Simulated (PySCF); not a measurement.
**Computed properties of In(F)2(Cl)(HOMe) (CH4ClF2InO), SMILES CO.[F][In]([F])[Cl] (of its parts, which are bonded in the computed structure), neutral, multiplicity 1**

In(F)2(Cl)(HOMe) (CH4ClF2InO), SMILES CO.[F][In]([F])[Cl] (of its parts, which are bonded in the computed structure), neutral, multiplicity 1. The structure is a stationary point at PBE0-D3(BJ)/def2-SVP. The structure was generated by enumeration; whether it is a known compound was not checked. The def2 effective core potentials stand for the cores of In; spin–orbit coupling is left out. One conformer was computed; it need not be the lowest. All values are computed for the isolated molecule unless a solvent is named; none is compared with measurement here.

**Structure.** All 24 harmonic modes at PBE0-D3(BJ)/def2-SVP (PySCF) are real, so it is a minimum.

**Vibrations.** The strongest infrared lines (harmonic, unscaled, degenerate partners summed) lie at 3713 cm⁻¹ (159 km/mol, H 94 %), 711 cm⁻¹ (152 km/mol, H 89 %), 1115 cm⁻¹ (90 km/mol, H 81 %, C 10 %, O 9 %). The softest mode is at 53 cm⁻¹ and the zero-point energy is 37.0 kcal/mol.

**Electronic structure.** PBE0/def2-TZVP (PySCF) places the frontier levels at -9.23 and -2.26 eV, a gap of 6.97 eV, and gives a dipole moment of 3.80 D and a mean polarisability of 59.9 bohr³. PBE/def2-TZVP (PySCF) at the same geometry gives -7.76 and -3.19 eV, so its gap is 2.40 eV narrower. An orbital gap is neither the optical nor the fundamental gap.

**Excitations.** TDDFT-M06-2X/def2-SVPD (PySCF) has S1 at 5.91 eV (210 nm, f = 0.026, weak); the most intense of the 10 singlets computed lies at 8.53 eV (f = 0.17). T1 (TDA) is at 5.55 eV. TDDFT-PBE/def2-SVPD (PySCF) puts S1 at 4.73 eV. No vertical singlet excitation falls in the visible range (under 3.1 eV).
